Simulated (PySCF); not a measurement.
**A survey of ¹⁹F NMR shifts**

Computational details: NMR shieldings at PBE0/pcSseg-1/GIAO, GFN2-xTB structure, in PySCF 2.14 (non-relativistic Hamiltonian, isolated molecule, rapidly exchanging positions averaged, a single conformation).

Shieldings were converted by a linear fit to measured shifts: ¹⁹F: δ = 146.13 − 0.903σ +14.6 on sp3 carbon (rms 6.0 ppm, 223 shifts, 7.0 ppm with the 5 outliers that the fit left out vs CFCl3, solution or neat liquid). Occasional misses reach two or three times the rms, and more in compound classes unlike the fitted ones.

(1) Give the ¹⁹F shifts of `C[C@H](F)C(C)(C)C(=O)F`, `N#C[C@@]1(F)OC(F)=C1F`.

(2) Order these by ¹⁹F shift, lowest first.
A. C=C(C)CF
B. FC(F)(F)/P=P\c1cccnc1
C. O=C(O)c1cccc(F)c1

Results:

(1) 
| compound | environment | δ (ppm) |
| --- | --- | --- |
| [CH3:1][C@H:2]([F:3])[C:4]([CH3:5])([CH3:6])[C:7](=[O:8])[F:9] | F9: fluorine bonded to C | 23.9 |
| [CH3:1][C@H:2]([F:3])[C:4]([CH3:5])([CH3:6])[C:7](=[O:8])[F:9] | F3: fluorine on an sp3 carbon | -197.8 |
| [N:1]#[C:2][C@@:3]1([F:4])[O:5][C:6]([F:7])=[C:8]1[F:9] | F7: vinylic fluorine | -86.2 |
| [N:1]#[C:2][C@@:3]1([F:4])[O:5][C:6]([F:7])=[C:8]1[F:9] | F4: fluorine on an sp3 carbon | -123.5 |
| [N:1]#[C:2][C@@:3]1([F:4])[O:5][C:6]([F:7])=[C:8]1[F:9] | F9: vinylic fluorine | -159.5 |

(2) A (-223.9 ppm, fluorine on an sp3 carbon), C (-112.2 ppm, aryl fluorine), B (-44.1 ppm, fluorine of a CF3 group).

Run times: 5 timed runs behind this (PBE0/pcSseg-1 NMR shielding; inputs of 9 to 19 atoms) needed 8.4 s to 2.6 min of wall time each (median 37 s), on one thread of Arm Neoverse V1 or Intel Xeon at 2.5 GHz (where recorded). Some hosts were shared, so the times are rough.
